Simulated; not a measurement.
Results of a calculation; reference values are marked as such.
The nuclear charge of the lawrencium ion Lr2+ is varied continuously with 101 electrons held in [Rn] 5f14 7s1. Code: a radial shooting solver on a logarithmic mesh with Libxc functionals. Model: scalar-relativistic Kohn-Sham, r2SCAN, spin-polarised, spherical densities, finite nucleus; open shells are filled with parallel spins first (spin-orbit coupling, left out, can overturn this in heavy ions); meta-GGA in the generalised Kohn-Sham scheme; Fermi nuclear charge, rms radius 5.95 fm (estimated from 0.836 A^(1/3) + 0.57 fm). By the Hellmann-Feynman theorem dE/dZ = E(electron-nucleus)/Z, the electronic potential at the nucleus (averaged over a nucleus of fixed radius). The scalar-relativistic energy here is not variational (the density holds large components alone), so the two differ by a part that grows with Z.

| Z | E (hartree) | E(electron-nucleus)/Z (hartree) | HOMO | e(HOMO) (eV) | <r> HOMO (bohr) |
|---|---|---|---|---|---|
| 102.5 | -37018.4225 | -935.100 | 7s | -14.299 | 3.192 |
| 103 | -37495.9036 | -943.565 | 7s | -18.721 | 3.003 |
| 103.5 | -37977.7999 | -952.096 | 7s | -23.461 | 2.847 |
| 104 | -38464.1484 | -960.697 | 7s | -28.496 | 2.715 |

The central difference of E at Z = 103 is -959.377 hartree, to compare with the third column; the second derivative is -17.7 hartree.

Timing: 4 timed runs behind this took 0.23 to 0.25 s of wall time each, on one thread (processor not recorded).
